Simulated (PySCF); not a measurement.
Species: C9H7 (charge -1).
Cartesian coordinates in Å at the PBE0-D3(BJ)/def2-SVP level; atoms count from 1:
```xyz
16
C9H7 angstrom
C      2.1618   -0.4381    0.0159
C      1.9771    0.9651   -0.0313
C      0.6993    1.5085   -0.0539
C     -0.4339    0.6692   -0.0303
C     -1.8293    0.9152   -0.0439
C     -2.4763   -0.3355   -0.0049
C     -1.5278   -1.3761    0.0331
C     -0.2435   -0.7776    0.0182
C      1.0686   -1.2942    0.0401
H      3.1775   -0.8490    0.0334
H      2.8518    1.6248   -0.0499
H      0.5696    2.5973   -0.0905
H     -2.3102    1.8957   -0.0781
H     -3.5624   -0.4785   -0.0043
H     -1.7386   -2.4477    0.0679
H      1.2257   -2.3794    0.0767
```

The closed-shell ground state was solved at several levels (PySCF, density fitting, gas phase, non-relativistic). The geometry's basis has no diffuse functions, a weakness for an anion. Where the HOMO energy is positive, the finite basis confines the outermost electrons. No diffuse functions stand in pcJ-1 and pcSseg-1, which bears on an anion's orbital energies.

```csv
level,basis functions,total energy (Eh),HOMO (eV),LUMO (eV),gap (eV)
PBE0/pcSseg-1,188,-346.7286,-0.07,4.53,4.60
CAM-B3LYP/def2-SVPD,236,-346.7495,-1.25,5.10,6.35
mPW1PW91/pcSseg-1,188,-347.0644,-0.09,4.52,4.61
```

Q: What might B3LYP/pcJ-1 (313 basis functions) give for the same quantities?

A: Total energy -347.2007 Eh, HOMO 0.15 eV, LUMO 4.40 eV, gap 4.25 eV.

Q: Over all these levels, which gives the widest orbital gap and which the narrowest?

A: CAM-B3LYP/def2-SVPD (range-separated hybrid) has the widest, 6.35 eV, and B3LYP/pcJ-1 (global hybrid, 20 % exact exchange) the narrowest, 4.25 eV. Functional and basis both differ between the two, so the spread mixes both effects.

Wall-clock times with 16 atoms in the input: PBE0/pcSseg-1 NMR shielding, 37 s; mPW1PW91/pcSseg-1 NMR shielding, 37 s; B3LYP/pcJ-1 indirect spin-spin coupling, 85 s; TDDFT CAM-B3LYP/def2-SVPD, 3.2 min. They ran on one thread (processor not recorded). This isn't a like-for-like benchmark.
